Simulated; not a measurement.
The numbers below are computed, except where a source is named.
Task: Hs3+, configuration [Rn] 5f14 6d4 7s1 (the NIST ground configuration). Code: a radial shooting solver on a logarithmic mesh with Libxc functionals. Model: Dirac Kohn-Sham, BLYP, spin-unpolarised, spherical densities, finite nucleus; open shells fill j = l - 1/2 first; Fermi nuclear charge, rms radius 5.97 fm (estimated from 0.836 A^(1/3) + 0.57 fm). Some entries of the table are withheld. Estimate them.

orbital  occ.  eigenvalue (eV)  <r> (bohr)  <1/r> (bohr^-1)
1s1/2       2        -173515.9     0.01052              (1)
2s1/2       2        -34655.78     0.04319            44.91
2p1/2       2        -33708.38     0.03386            45.30
2p3/2       4        -24874.59     0.04654            27.52
3s1/2       2        -9204.272      0.1139            15.89
3p1/2       2        -8745.950         (2)            15.89
3p3/2       4        -6628.326         (3)            11.16
3d3/2       4        -5908.510      0.1095            11.06
3d5/2       6        -5530.145      0.1158            10.30
4s1/2       2        -2589.018      0.2447            6.784
4p1/2       2              (4)      0.2404            6.699
4p3/2       4              (5)      0.2822            5.086
4d3/2       4        -1427.550         (6)            4.917
4d5/2       6        -1327.929         (7)            4.647
4f5/2       6        -872.7227      0.2655            4.427
4f7/2       8        -843.8807      0.2708            4.326
5s1/2       2        -663.9283      0.4881            3.120
5p1/2       2        -567.3358      0.4979            3.015
5p3/2       4        -402.5105      0.5823            2.388
5d3/2       4        -261.5553      0.6224            2.178
5d5/2       6        -237.7709      0.6490            2.066
6s1/2       2        -134.2836       1.027            1.348
6p1/2       2        -101.7370       1.109            1.232
5f5/2       6              (8)      0.7922            1.650
6p3/2       4         -70.8903       1.348           0.9671
5f7/2       8              (9)      0.8126            1.606
6d3/2       4         -34.7666       1.770             (10)
7s1/2       1         -33.0142       2.404           0.5332
6d5/2       0         -32.3212       1.871             (11)

Result: 
(1) 1s1/2 <1/r> (bohr^-1): 169.8
(2) 3p1/2 <r> (bohr): 0.1056
(3) 3p3/2 <r> (bohr): 0.1282
(4) 4p1/2 eigenvalue (eV): -2367.742
(5) 4p3/2 eigenvalue (eV): -1773.561
(6) 4d3/2 <r> (bohr): 0.2742
(7) 4d5/2 <r> (bohr): 0.2855
(8) 5f5/2 eigenvalue (eV): -75.2932
(9) 5f7/2 eigenvalue (eV): -70.7936
(10) 6d3/2 <1/r> (bohr^-1): 0.7216
(11) 6d5/2 <1/r> (bohr^-1): 0.6785

The calculation behind this took 0.16 s on one thread (processor not recorded).
